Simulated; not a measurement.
Reactions of CH$_{6}$AlFSi (`F[CH]([AlH2])[SiH3]`).

Isolated molecules relaxed with PBE0-D4/def2-TZVP; ΔE leaves out vibrations. CCSD(T)/CBS is the MP2 limit (def2-TZVPP, def2-QZVPP) plus CCSD(T) − MP2 in def2-TZVPP, frozen cores. This one scheme is used for every species. Functionals use def2-TZVPP. One conformer a species, not always the lowest.

```json
{"reaction": "`F[CH]([AlH2])[SiH3]` + `SBS` → `[AlH2][S]BS` + `FC[SiH3]`", "CCSD(T)/CBS(def2) (kJ/mol)": "-116"}
{"reaction": "`F[CH]([AlH2])[SiH3]` + `O[SiH2][O][AlH2]` → `[AlH2][O][SiH2][AlH2]` + `OC(F)[SiH3]`", "CCSD(T)/CBS(def2) (kJ/mol)": "170"}
{"reaction": "`F[CH]([AlH2])[SiH3]` + `COB([SiH3])Cl` → `CO[B]([AlH2])[SiH3]` + `FC([SiH3])Cl`", "CCSD(T)/CBS(def2) (kJ/mol)": "?"}
{"reaction": "`F[CH]([AlH2])[SiH3]` + H₂O → `O[CH]([AlH2])[SiH3]` + H–F", "CCSD(T)/CBS(def2) (kJ/mol)": "-1"}
{"reaction": "`F[CH]([AlH2])[SiH3]` + `SC[SiH2]S` → `F[CH]([SiH3])[AlH][SH]` + `[SiH3]CS`", "CCSD(T)/CBS(def2) (kJ/mol)": "-64"}
{"reaction": "`F[CH]([AlH2])[SiH3]` → `[AlH2][SiH3]` + `[CH]F`", "CCSD(T)/CBS(def2) (kJ/mol)": "363"}
{"reaction": "`F[CH]([AlH2])[SiH3]` + `C[O][Al]([OH])[F]` → `[OH][Al]([F])[O][SiH3]` + `C[CH](F)[AlH2]`", "CCSD(T)/CBS(def2) (kJ/mol)": "?"}
{"reaction": "`F[CH]([AlH2])[SiH3]` → `F[CH2][AlH2]` + `[SiH2]`", "CCSD(T)/CBS(def2) (kJ/mol)": "?"}
{"reaction": "`F[CH]([AlH2])[SiH3]` + `CC(O)N[SiH3]` → `F[CH]([SiH3])[AlH][SiH3]` + `CC(N)O`", "CCSD(T)/CBS(def2) (kJ/mol)": "35"}
{"reaction": "`F[CH]([AlH2])[SiH3]` → `[CH3][AlH][SiH2]F`", "CCSD(T)/CBS(def2) (kJ/mol)": "-251"}
```

Task: Fill in the missing values. (Best estimate.)

Result: Computed: `F[CH]([AlH2])[SiH3]` + `COB([SiH3])Cl` → `CO[B]([AlH2])[SiH3]` + `FC([SiH3])Cl`: +183.1 kJ/mol; `F[CH]([AlH2])[SiH3]` + `C[O][Al]([OH])[F]` → `[OH][Al]([F])[O][SiH3]` + `C[CH](F)[AlH2]`: -183.4 kJ/mol; `F[CH]([AlH2])[SiH3]` → `F[CH2][AlH2]` + `[SiH2]`: +228.8 kJ/mol.

Largest T1 diagnostic: 0.018, for `[CH]F`.

Wall times of runs on species here (2 to 14 atoms): CCSD(T)/def2-QZVPP single point (6 runs), 0.75 to 19 s each on 2 threads, plus one NVIDIA H100 GPU for 2 of the runs; MP2/def2-QZVPP single point (21 runs), 8 to 33 s each on 2 to 4 threads; PBE0-D4/def2-TZVP relaxation (27 runs), 0.76 to 75 s each on 2 to 4 threads; PBE0-D4/def2-TZVP vibrational analysis (22 runs), 0.8 s to 4 min each on 2 to 4 threads. They ran on various AMD EPYC, Arm Neoverse and Intel Xeon processors (where recorded). Some hosts and some GPUs were shared, so the times are rough. The program was a development build.
